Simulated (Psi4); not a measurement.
C6H17Si2Te, charge +1, singlet, geometry from GFN2-xTB (a state made from the parent by changing its charge) (all electrons, no relativity); CAM-B3LYP/STO-3G in Psi4.

Here is a job for Psi4.
```
memory 2 GB

molecule mol {
1 1
C    -1.232530   -1.432811    0.241723
Si   -2.277983   -0.076511   -0.501244
C    -3.714511    0.592741    0.525165
C    -2.144431    0.344046   -2.339538
Te   -0.058015    0.308147    0.939835
Si    2.102075   -0.212116   -0.486476
C     3.210141    1.282870   -0.107015
C     2.725709   -1.861851    0.230392
C     1.610297   -0.336530   -2.326029
H    -1.633646   -1.996525    1.070850
H    -0.668588   -2.070003   -0.422246
H    -4.639975    0.084083    0.267881
H    -3.866426    1.655126    0.348116
H    -3.541926    0.450880    1.589691
H    -3.054351    0.045548   -2.852527
H    -1.313601   -0.165777   -2.817970
H    -2.021262    1.413293   -2.492851
H     3.369887    1.397752    0.961706
H     4.184078    1.165701   -0.571943
H     2.780270    2.209065   -0.478906
H     2.928683   -1.775318    1.295007
H     3.646981   -2.170658   -0.254791
H     2.004084   -2.663924    0.097218
H     0.938640   -1.168924   -2.516961
H     1.141138    0.575788   -2.683774
H     2.497449   -0.499757   -2.930014
}

set {
  basis sto-3g
  reference rks
  scf_type pk
  puream true
  d_convergence 1e-8
  dft_radial_points 99
  dft_spherical_points 590
}

energy('cam-b3lyp')
print_variables()
```

### Question
Predict the main parts of the log of this Psi4 run.

### Answer

```
   => Loading Basis Set <=

    Name: STO-3G
    Role: ORBITAL
    Keyword: BASIS

         ---------------------------------------------------------
                                   SCF
               by Justin Turney, Rob Parrish, Andy Simmonett
                          and Daniel G. A. Smith
                              RKS Reference
         ---------------------------------------------------------

  ==> Geometry <==

    Molecular point group: c1
    Full point group: C1

    Geometry (in Angstrom), charge = 1, multiplicity = 1:

       Center              X                  Y                   Z               Mass
    ------------   -----------------  -----------------  -----------------  -----------------
         C           -1.217152124639    -1.474542054215     0.108392589887    12.000000000000
         SI          -2.262605124639    -0.118242054215    -0.634574410113    27.976926534650
         C           -3.699133124639     0.551009945785     0.391834589887    12.000000000000
         C           -2.129053124639     0.302314945785    -2.472868410113    12.000000000000
         TE          -0.042637124639     0.266415945785     0.806504589887   129.906222748000
         SI           2.117452875361    -0.253847054215    -0.619806410113    27.976926534650
         C            3.225518875361     1.241138945785    -0.240345410113    12.000000000000
         C            2.741086875361    -1.903582054215     0.097061589887    12.000000000000
         C            1.625674875361    -0.378261054215    -2.459359410113    12.000000000000
         H           -1.618268124639    -2.038256054215     0.937519589887     1.007825032230
         H           -0.653210124639    -2.111734054215    -0.555576410113     1.007825032230
         H           -4.624597124639     0.042351945785     0.134550589887     1.007825032230
         H           -3.851048124639     1.613394945785     0.214785589887     1.007825032230
         H           -3.526548124639     0.409148945785     1.456360589887     1.007825032230
         H           -3.038973124639     0.003816945785    -2.985857410113     1.007825032230
         H           -1.298223124639    -0.207508054215    -2.951300410113     1.007825032230
         H           -2.005884124639     1.371561945785    -2.626181410113     1.007825032230
         H            3.385264875361     1.356020945785     0.828375589887     1.007825032230
         H            4.199455875361     1.123969945785    -0.705273410113     1.007825032230
         H            2.795647875361     2.167333945785    -0.612236410113     1.007825032230
         H            2.944060875361    -1.817049054215     1.161676589887     1.007825032230
         H            3.662358875361    -2.212389054215    -0.388121410113     1.007825032230
         H            2.019461875361    -2.705655054215    -0.036112410113     1.007825032230
         H            0.954017875361    -1.210655054215    -2.650291410113     1.007825032230
         H            1.156515875361     0.534056945785    -2.817104410113     1.007825032230
         H            2.512826875361    -0.541488054215    -3.063344410113     1.007825032230

  Running in c1 symmetry.

  Rotational constants: A =      0.03732  B =      0.01634  C =      0.01392 [cm^-1]
  Rotational constants: A =   1118.73469  B =    489.74425  C =    417.37778 [MHz]
  Nuclear repulsion = 1200.872756284585648

  Charge       = 1
  Multiplicity = 1
  Electrons    = 132
  Nalpha       = 66
  Nbeta        = 66

  ==> Algorithm <==

  SCF Algorithm Type is PK.
  DIIS enabled.
  MOM disabled.
  Fractional occupation disabled.
  Guess Type is SAD.
  Energy threshold   = 1.00e-06
  Density threshold  = 1.00e-08
  Integral threshold = 1.00e-12

  ==> Primary Basis <==

  Basis Set: STO-3G
    Blend: STO-3G
    Number of shells: 56
    Number of basis functions: 92
    Number of Cartesian functions: 94
    Spherical Harmonics?: true
    Max angular momentum: 2

  ==> DFT Potential <==

   => LibXC <=

    Version 7.1.2
    S. Lehtola, C. Steigemann, M. J. T. Oliveira, and M. A. L. Marques,  SoftwareX 7, 1–5 (2018) (10.1016/j.softx.2017.11.002)

   => Composite Functional: CAM-B3LYP <=

    CAM-B3LYP Hyb-GGA Exchange-Correlation Functional

    T. Yanai, D. P. Tew, and N. C. Handy,  Chem. Phys. Lett. 393, 51 (2004) (10.1016/j.cplett.2004.06.011)

    Deriv               =              1
    GGA                 =           TRUE
    Meta                =          FALSE

    Exchange Hybrid     =           TRUE
    MP2 Hybrid          =          FALSE

   => Exchange Functionals <=

    0.3500         Becke 88 [omega = 0.3300]
    0.4600   Short-range recipe for B88 functional - erf [omega = 0.3300]

   => Exact (HF) Exchange <=

    0.4600            HF,LR [omega = 0.3300]
    0.1900               HF

   => Correlation Functionals <=

    0.1900   Vosko, Wilk & Nusair (VWN5)
    0.8100   Lee, Yang & Parr

   => LibXC Density Thresholds  <==

    XC_HYB_GGA_XC_CAM_B3LYP:  1.00E-14

   => Molecular Quadrature <=

    Radial Scheme          =       TREUTLER
    Pruning Scheme         =           NONE
    Nuclear Scheme         =       TREUTLER

    Blocking Scheme        =         OCTREE
    BS radius alpha        =              1
    Pruning alpha          =              1
    Radial Points          =             99
    Spherical Points       =            590
    Total Points           =        1389399
    Total Blocks           =           9275
    Max Points             =            256
    Max Functions          =             80
    Weights Tolerance      =       1.00E-15

  ==> Integral Setup <==

  Using in-core PK algorithm.
   Calculation information:
      Number of atoms:                  26
      Number of AO shells:              56
      Number of primitives:            168
      Number of atomic orbitals:        94
      Number of basis functions:        92

      Integral cutoff                 1.00e-12
      Number of threads:                 1

  Performing in-core PK
  Using 27458343 doubles for integral storage.
  We computed 835504 shell quartets total.
  Whereas there are 1274406 unique shell quartets.

  Computing range-separated integrals for PK
  We computed 835504 wK shell quartets total.
  Whereas there are 1274406 wK unique shell quartets.

  ==> DiskJK: Disk-Based J/K Matrices <==

    J tasked:                  Yes
    K tasked:                  Yes
    wK tasked:                 Yes
    Omega:               3.300E-01
    Schwarz Cutoff:          1E-12

  Minimum eigenvalue in the overlap matrix is 2.2517542346E-01.
  Reciprocal condition number of the overlap matrix is 9.5234518896E-02.
    Using symmetric orthogonalization.

  ==> Pre-Iterations <==

  SCF Guess: Superposition of Atomic Densities via on-the-fly atomic UHF (no occupation information).

   -------------------------
    Irrep   Nso     Nmo
   -------------------------
     A         92      92
   -------------------------
    Total      92      92
   -------------------------

  ==> Iterations <==

                        Total Energy        Delta E     RMS |[F,P]|

   @RKS iter SAD: -7350.04544425344648   -7.35005e+03   0.00000e+00
   @RKS iter   1: -7357.31753449123244   -7.27209e+00   4.85639e-03 ADIIS/DIIS
   @RKS iter   2: -7357.39731225778633   -7.97778e-02   4.28432e-03 ADIIS/DIIS
   @RKS iter   3: -7357.53140870600055   -1.34096e-01   6.78764e-04 ADIIS/DIIS
   @RKS iter   4: -7357.53419101721011   -2.78231e-03   1.66225e-04 ADIIS/DIIS
   @RKS iter   5: -7357.53437418717476   -1.83170e-04   3.27270e-05 DIIS
   @RKS iter   6: -7357.53438540028492   -1.12131e-05   8.55683e-06 DIIS
   @RKS iter   7: -7357.53438642129822   -1.02101e-06   2.10083e-06 DIIS
   @RKS iter   8: -7357.53438648637348   -6.50753e-08   7.64234e-07 DIIS
   @RKS iter   9: -7357.53438649147756   -5.10408e-09   1.70862e-07 DIIS
   @RKS iter  10: -7357.53438649174950   -2.71939e-10   2.51155e-08 DIIS
   @RKS iter  11: -7357.53438649176405   -1.45519e-11   1.07675e-08 DIIS
   @RKS iter  12: -7357.53438649175860    5.45697e-12   1.83530e-09 DIIS
  Energy and wave function converged.

  ==> Post-Iterations <==

   Electrons on quadrature grid:
      Ntotal   =  132.0000165846 ; deviation = 1.658e-05

    Orbital Energies [Eh]
    ---------------------

    Doubly Occupied:

[...]
    Virtual:

[...]
    Final Occupation by Irrep:
              A
    DOCC [    66 ]
    NA   [    66 ]
    NB   [    66 ]

  @RKS Final Energy: -7357.53438649175860

   => Energetics <=

    Nuclear Repulsion Energy =           1200.8727562845856482
    One-Electron Energy =              -12516.8831153974861081
    Two-Electron Energy =                4152.9139908206079781
    DFT Exchange-Correlation Energy =    -194.4380181994652901
    Empirical Dispersion Energy =           0.0000000000000000
    VV10 Nonlocal Energy =                  0.0000000000000000
    Total Energy =                      -7357.5343864917585961

Computation Completed

Properties will be evaluated at   0.000000,   0.000000,   0.000000 [a0]

Properties computed using the SCF density matrix

 Multipole Moments:

 ------------------------------------------------------------------------------------
     Multipole            Electronic (a.u.)      Nuclear  (a.u.)        Total (a.u.)
 ------------------------------------------------------------------------------------

 L = 1.  Multiply by 2.5417464519 to convert [e a0] to [Debye]
 Dipole X            :         -4.9456010            3.8649632           -1.0806378
 Dipole Y            :          9.9541920          -10.4884037           -0.5342117
 Dipole Z            :         32.0037309          -33.5103821           -1.5066513
 Magnitude           :                                                    1.9295487

 ------------------------------------------------------------------------------------

  Variable Map:
  ----------------------------------------------------------------------------
[...]
  Array Variable Map:
  ----------------------------------------------------------------------------
[...]
[...]
```
